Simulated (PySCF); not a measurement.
## Two-component Hartree-Fock for Bh⁶²⁺ (bohrium, charge +62)

Start: [Kr] 4d9; 4d3/2 filled at m_j = -3/2, -1/2, +1/2, +3/2; 4d5/2 filled at m_j = -3/2, -1/2, +1/2, +3/2, +5/2. Calculated with PySCF 2.14 in an even-tempered Gaussian basis (16 s from 11 bohr⁻², ratio 2.8; 14 p from 15 bohr⁻², ratio 2.8; 9 d from 15 bohr⁻², ratio 2.8; 3 f from 61 bohr⁻², ratio 3): generalised Hartree-Fock with the X2C-1e Hamiltonian and a Gaussian nucleus; one run each with spin-orbit coupling (SO) switched off, then screened by Boettger's factors.

```json
{"spinor shell": "1s1/2", "electrons": "2", "ε, spin-free (eV)": "-173645.0", "ε, screened SO (eV)": "-173422.4", "weight of nominal j (screened SO)": "1.000", "rms radius, screened SO (bohr)": "0.0118"}
{"spinor shell": "2s1/2", "electrons": "2", "ε, spin-free (eV)": "-37577.1", "ε, screened SO (eV)": "-37504.8", "weight of nominal j (screened SO)": "1.000", "rms radius, screened SO (bohr)": "0.0484"}
{"spinor shell": "2p1/2", "electrons": "2", "ε, spin-free (eV)": "-30065.6", "ε, screened SO (eV)": "-36468.0", "weight of nominal j (screened SO)": "1.000", "rms radius, screened SO (bohr)": "0.0398"}
{"spinor shell": "2p3/2", "electrons": "4", "ε, spin-free (eV)": "-30065.6", "ε, screened SO (eV)": "-28101.1", "weight of nominal j (screened SO)": "1.000", "rms radius, screened SO (bohr)": "0.0515"}
{"spinor shell": "3s1/2", "electrons": "2", "ε, spin-free (eV)": "-12554.4", "ε, screened SO (eV)": "-12530.0", "weight of nominal j (screened SO)": "1.000", "rms radius, screened SO (bohr)": "0.124"}
{"spinor shell": "3p1/2", "electrons": "2", "ε, spin-free (eV)": "-10495.6", "ε, screened SO (eV)": "-12057.0", "weight of nominal j (screened SO)": "1.000", "rms radius, screened SO (bohr)": "0.116"}
{"spinor shell": "3p3/2", "electrons": "4", "ε, spin-free (eV)": "-10495.6", "ε, screened SO (eV)": "-9991.6", "weight of nominal j (screened SO)": "1.000", "rms radius, screened SO (bohr)": "0.139"}
{"spinor shell": "3d3/2", "electrons": "4", "ε, spin-free (eV)": "-9083.8", "ε, screened SO (eV)": "-9303.1", "weight of nominal j (screened SO)": "1.000", "rms radius, screened SO (bohr)": "0.119"}
{"spinor shell": "3d5/2", "electrons": "6", "ε, spin-free (eV)": "-9083.8", "ε, screened SO (eV)": "-8924.0", "weight of nominal j (screened SO)": "1.000", "rms radius, screened SO (bohr)": "0.124"}
{"spinor shell": "4s1/2", "electrons": "2", "ε, spin-free (eV)": "-5652.8", "ε, screened SO (eV)": "-5644.1", "weight of nominal j (screened SO)": "1.000", "rms radius, screened SO (bohr)": "0.255"}
{"spinor shell": "4p1/2", "electrons": "2", "ε, spin-free (eV)": "-4908.7", "ε, screened SO (eV)": "-5427.6", "weight of nominal j (screened SO)": "1.000", "rms radius, screened SO (bohr)": "0.252"}
{"spinor shell": "4p3/2", "electrons": "4", "ε, spin-free (eV)": "-4908.7", "ε, screened SO (eV)": "-4738.2", "weight of nominal j (screened SO)": "1.000", "rms radius, screened SO (bohr)": "0.291"}
{"spinor shell": "4d3/2", "electrons": "4", "ε, spin-free (eV)": "-4358.3", "ε, screened SO (eV)": "-4431.3", "weight of nominal j (screened SO)": "1.000", "rms radius, screened SO (bohr)": "0.274"}
{"spinor shell": "4d5/2", "electrons": "5", "ε, spin-free (eV)": "-4358.3", "ε, screened SO (eV)": "-4304.5", "weight of nominal j (screened SO)": "1.000", "rms radius, screened SO (bohr)": "0.283"}
```

```json
{"quantity": "E (hartree)", "spin-free": "-38422.94633", "screened SO": "-38681.72734"}
{"quantity": "M_J", "spin-free": "5/2", "screened SO": "5/2"}
{"quantity": "⟨J²⟩", "spin-free": "8.750", "screened SO": "8.750"}
{"quantity": "⟨L²⟩", "spin-free": "6.000", "screened SO": "6.496"}
{"quantity": "⟨S²⟩", "spin-free": "0.750", "screened SO": "1.247"}
```

Each row is a mean over spinors that exchange with the open shell spreads, by up to 22.489 eV (4p3/2).

Breit and QED terms are absent; they matter most for the inner s and p1/2 levels.

Densities and radii are taken from the X2C orbitals without a picture-change correction, which distorts them close to the nucleus.

Without spin-orbit coupling the j labels of p, d and f shells carry no meaning; the spin-free column gives the mean over the occupied spinors of each nl shell.

The PySCF run behind this took 8.8 s of wall time on one thread of Arm Neoverse V1. The host was shared with other jobs, which can slow a run. Work shared with other runs, such as the integrals, isn't counted.
